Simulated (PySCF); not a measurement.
Job file and geometry (Å, from GFN2-xTB) of an NMR shielding run on SMILES C1=CC=C(B(Cl)Cl)C=C1, C6H5BCl2, GIAO PBE0/pcSseg-1 NMR shielding, non-relativistic, gas phase in PySCF; density fitting, a coarse starting grid and PySCF grid level 2 are the driver's defaults:

```
{"job": {"kind": "nmr", "xc": "PBE0", "basis": "pcSseg-1"}, "charge": 0, "multiplicity": 1}
Cl     2.963963    -0.671738    -1.915735
B      2.302590     0.197125    -0.582442
Cl     3.367361     1.211149     0.316402
C      0.798467     0.069350    -0.203466
C      0.258879     0.775120     0.880543
C     -1.075431     0.661019     1.217470
C     -1.910221    -0.163558     0.480163
C     -1.401313    -0.872785    -0.596141
C     -0.067113    -0.757173    -0.932817
H      0.905686     1.418156     1.458602
H     -1.467271     1.215150     2.057393
H     -2.953679    -0.253234     0.743606
H     -2.047270    -1.517727    -1.173034
H      0.324674    -1.311326    -1.772712
```

Question: Write the output of this run.

Answer: 
```
coarse grid: 13952 points
cycle   1  E = -1176.2241002141  dE =  1.547e+00  |g| = 3.592e-01  |ddm| = 3.806e+00
cycle   2  E = -1176.2198060915  dE =  4.294e-03  |g| = 4.034e-01  |ddm| = 8.458e-01
cycle   3  E = -1176.2606842823  dE = -4.088e-02  |g| = 5.684e-02  |ddm| = 3.897e-01
cycle   4  E = -1176.2612490232  dE = -5.647e-04  |g| = 3.701e-02  |ddm| = 1.037e-01
cycle   5  E = -1176.2616031746  dE = -3.542e-04  |g| = 1.125e-02  |ddm| = 4.567e-02
cycle   6  E = -1176.2616341146  dE = -3.094e-05  |g| = 2.536e-03  |ddm| = 1.188e-02
cycle   7  E = -1176.2616355188  dE = -1.404e-06  |g| = 1.049e-03  |ddm| = 2.912e-03
final grid: 128808 points
cycle   8  E = -1176.3097547089  dE = -3.620e-05  |g| = 7.251e-03  |ddm| = 4.470e-02
cycle   9  E = -1176.3097524795  dE =  2.229e-06  |g| = 7.543e-03  |ddm| = 1.617e-02
cycle  10  E = -1176.3097675520  dE = -1.507e-05  |g| = 8.791e-04  |ddm| = 8.455e-03
cycle  11  E = -1176.3097676826  dE = -1.306e-07  |g| = 3.105e-04  |ddm| = 1.076e-03
cycle  12  E = -1176.3097677082  dE = -2.562e-08  |g| = 8.254e-05  |ddm| = 3.641e-04
cycle  13  E = -1176.3097677098  dE = -1.625e-09  |g| = 2.605e-05  |ddm| = 9.716e-05
cycle  14  E = -1176.3097677100  dE = -1.583e-10  |g| = 7.649e-06  |ddm| = 2.936e-05
converged SCF energy = -1176.3097677100

GIAO shielding tensors (ppm)
atom      isotropic    diamagn.    paramagn.     s11        s22        s33       span
  0 Cl     726.702    1146.699    -419.998    449.800    769.277    961.028    511.229
  1 B       45.728     191.329    -145.600     23.444     33.841     79.900     56.456
  2 Cl     726.807    1146.699    -419.892    449.869    769.361    961.191    511.322
  3 C       47.443     256.209    -208.766    -39.406     -6.703    188.439    227.844
  4 C       43.483     252.592    -209.109    -67.859     21.508    176.800    244.658
  5 C       53.804     253.128    -199.324    -57.033     40.600    177.846    234.879
  6 C       45.935     254.131    -208.196    -67.352     26.912    178.245    245.598
  7 C       53.808     253.124    -199.316    -57.031     40.607    177.848    234.879
  8 C       43.454     252.604    -209.150    -67.909     21.497    176.774    244.682
  9 H       23.160      31.902      -8.742     18.047     21.467     29.967     11.920
 10 H       23.930      30.375      -6.445     20.219     24.333     27.238      7.019
 11 H       23.798      30.009      -6.211     20.584     24.003     26.808      6.225
 12 H       23.930      30.373      -6.443     20.219     24.331     27.240      7.020
 13 H       23.157      31.903      -8.746     18.039     21.460     29.973     11.934
```

Size and cost of the density-fitted run: 192 basis functions, 31 s wall time on 1 thread of an Arm Neoverse V1, shared host.
